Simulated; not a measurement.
Values are calculated unless marked as measured or tabulated.
Correlation energies from several functionals, in hartree. Species: Si2+ [Ne] 3s2; In2+ [Kr] 4d10 5s1; Hg [Hg]; Bk4+ [Rn] 5f7; Am [Rn] 5f7 7s2. Level of theory: non-relativistic Kohn-Sham, PBE, spin-polarised, spherical densities, point nucleus (a radial shooting solver on a logarithmic mesh with Libxc functionals). Every spin shell is full or empty, so the densities are truly spherical. Functionals are evaluated on that one density, not self-consistently.

functional	Si2+	In2+	Hg	Bk4+	Am
PW92	-0.96769	-4.5663	-8.3220	-10.085	-10.017
VWN5	-0.97232	-4.5866	-8.3557	-10.125	-10.056
Wigner	-0.62339	-2.5110	-4.3261	-4.9893	-5.0428
Chachiyo	-0.95038	-4.5064	-8.2303	-9.9753	-9.9052
LYP	-0.49749	-2.4153	-4.3443	-5.1600	-5.1573
PW91	-0.47981	-2.7466	-5.2576	-6.4383	-6.3962
AM05	-0.87136	-4.2552	-7.8407	-9.5448	-9.4709
SCAN	-0.43781	-2.5305	-4.9442	-6.0564	-6.0411

Time and hardware: 5 timed runs behind this needed 0.1 to 0.28 s of wall time each (median 0.25 s), on one thread (processor not recorded).
